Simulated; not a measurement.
The numbers below are computed, except where a source is named.
Species: Ra LXI. Configuration: [Ar] 3d10. Level of theory: Dirac Kohn-Sham, BLYP, spin-unpolarised, spherical densities, point nucleus (a radial shooting solver on a logarithmic mesh with Libxc functionals). Some entries of the table are withheld. Estimate them.

orbital  occ.  eigenvalue (eV)  <r^2> (bohr^2)
1s1/2       2        -107748.1             (1)
2s1/2       2        -22720.96        0.004368
2p1/2       2        -22030.40             (2)
2p3/2       4        -18933.35             (3)
3s1/2       2        -8151.673         0.02719
3p1/2       2        -7849.690             (4)
3p3/2       4        -7108.998             (5)
3d3/2       4        -6643.446             (6)
3d5/2       6        -6486.675             (7)

Answer. 
(1) 1s1/2 <r^2> (bohr^2): 0.0002956
(2) 2p1/2 <r^2> (bohr^2): 0.003035
(3) 2p3/2 <r^2> (bohr^2): 0.004193
(4) 3p1/2 <r^2> (bohr^2): 0.02442
(5) 3p3/2 <r^2> (bohr^2): 0.02991
(6) 3d3/2 <r^2> (bohr^2): 0.02231
(7) 3d5/2 <r^2> (bohr^2): 0.02376

Cost: the run behind this needed 0.06 s on one thread (processor not recorded).
